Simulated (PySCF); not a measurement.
**Ions at one geometry of [Pb(ox)]2+**

PySCF 2.14.0, RKS PBE0, Pb def2-SVP with ECP60, O def2-SVP, C def2-SVP; non-relativistic Hamiltonian with scalar-relativistic core potentials where named; density fitting; no spin-orbit coupling; singlets restricted, open shells unrestricted. The geometry is relaxed for charge +2, singlet, vacuum:

```xyz
7

Pb    0.0000    0.0000   -0.4495
O     1.7351    0.0000    1.1816
O    -1.7351    0.0000    1.1816
C     2.6413    0.0000    1.9559
C    -2.6413    0.0000    1.9559
O     3.5005    0.0000    2.6944
O    -3.5005    0.0000    2.6944
```

Energies count from the relaxed state; an electron taken off or put on is at rest in vacuum. Charges and spins are Mulliken's.

```tsv
state	energy (eV)	spin squared	charge on Pb1 (e)	spin on Pb1 (e)	dipole about the centre of mass (D)
charge +2, singlet, vacuum	0.00	0.00	1.63	0.00	0.17
charge +3, doublet, vacuum	21.93	0.77	1.75	-0.02	7.04
```

Task: What does the state charge +1, doublet, vacuum give?

Result: energy (eV) -11.56, spin squared 0.75, charge on Pb1 (e) 0.76, spin on Pb1 (e) 0.98, dipole about the centre of mass (D) 1.33.

With an electron taken off (doublet) the charges change, summed by element, by Pb +0.12 e, O +0.69 e, C +0.19 e. The vertical ionisation energy is 21.93 eV, against −ε(HOMO) = 19.92 eV of the relaxed state. The level lies 2.0 eV too high, as is usual for semilocal functionals and global hybrids, which keep a self-interaction error.

With an electron put on (doublet) the charges change, summed by element, by Pb -0.87 e, O -0.04 e, C -0.09 e. The vertical electron affinity is 11.56 eV, against −ε(LUMO) = 13.62 eV of the relaxed state.

Open shells may have lower solutions than those found.

On relaxing from the template, bonds within or between ligands changed, so the formula names the start rather than the bonding at the end.

Run times: 4 timed runs behind this (inputs of 7 atoms) needed 3.5 s to 2 min of wall time each, on 2 threads of Arm Neoverse V2. The hosts were shared, so the times are rough.
